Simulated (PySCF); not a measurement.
Computed spectra and the visible range. Vertical TDDFT excitations of isolated species (PySCF; the level stands beside each; core orbitals frozen in the response), one conformer each, no solvent. Ions are computed without counter-ions or solvent.

1. `C=CC(=O)[Si@H](F)OC=O`
2. `CO/C=C(\[O-])C#CC#N`
3. `Cc1cpcnc1C#N`
4. `c1nccnc1OC`
5. `O=Cc1ccc(C(=O)[O-])cc1`
6. `[NH3+][BH2-]B(O)O`

Q: For which of them does the calculation put a singlet between 380 and 750 nm?

A: 1 and 2.

1. (B3LYP/def2-SVPD on a GFN2-xTB geometry) 441 nm (f 0.001); 245 nm (f 0.002); 235 nm (f 0.202); 226 nm (f 0.002); 211 nm (f 0.001). S1 lies in the visible range (380 to 750 nm), at 441 nm, f = 0.0014; light of that wavelength is blue, and its complementary colour is yellow; a Tamm–Dancoff triplet lies at 546 nm, without intensity as long as spin–orbit coupling is left out.
2. (CAM-B3LYP/def2-SVPD on a GFN2-xTB geometry) 419 nm (f 0.000); 359 nm (f 0.250); 303 nm (f 0.006); 300 nm (f 0.003); 270 nm (f 0.076). S1 lies in the visible range (380 to 750 nm), at 419 nm, dark in the vertical dipole picture (f under 0.0005); light of that wavelength is violet, and its complementary colour is yellow-green; a Tamm–Dancoff triplet lies at 605 nm, without intensity as long as spin–orbit coupling is left out.
3. (PBE0/def2-SVPD on a GFN2-xTB geometry) 366 nm (f 0.004); 287 nm (f 0.000); 274 nm (f 0.194); 250 nm (f 0.097); 249 nm (f 0.009). No computed singlet lies in the visible range (380 to 750 nm); the lowest, at 366 nm, stands 0.13 eV above its violet end (3.26 eV); a Tamm–Dancoff triplet lies at 439 nm, without intensity as long as spin–orbit coupling is left out.
4. (PBE0/def2-SVPD on a GFN2-xTB geometry) 288 nm (f 0.004); 249 nm (f 0.103); 238 nm (f 0.000); 212 nm (f 0.000); 202 nm (f 0.230).
5. (CAM-B3LYP/def2-SVPD on a PBE0-D3(BJ)/def2-SVP geometry) 343 nm (f 0.000); 342 nm (f 0.000); 305 nm (f 0.000); 293 nm (f 0.002); 262 nm (f 0.043). No computed singlet lies in the visible range (380 to 750 nm); the lowest, at 343 nm, stands 0.35 eV above its violet end (3.26 eV).
6. (CAM-B3LYP/def2-SVPD on a PBE0-D3(BJ)/def2-SVP geometry) 205 nm (f 0.016); 183 nm (f 0.028); 181 nm (f 0.014); 172 nm (f 0.034); 167 nm (f 0.006).

Wall time of the runs: TDDFT PBE0/def2-SVPD (2 runs, 14 atoms), 28 to 37 s each; TDDFT B3LYP/def2-SVPD (14 atoms), 53 s; TDDFT CAM-B3LYP/def2-SVPD (3 runs, 12 to 16 atoms), 58 to 72 s each. They ran on one thread of Arm Neoverse V1 or Arm Neoverse V2 (where recorded). The times give a sense of scale, and aren't a controlled comparison. Some hosts were shared with other jobs.
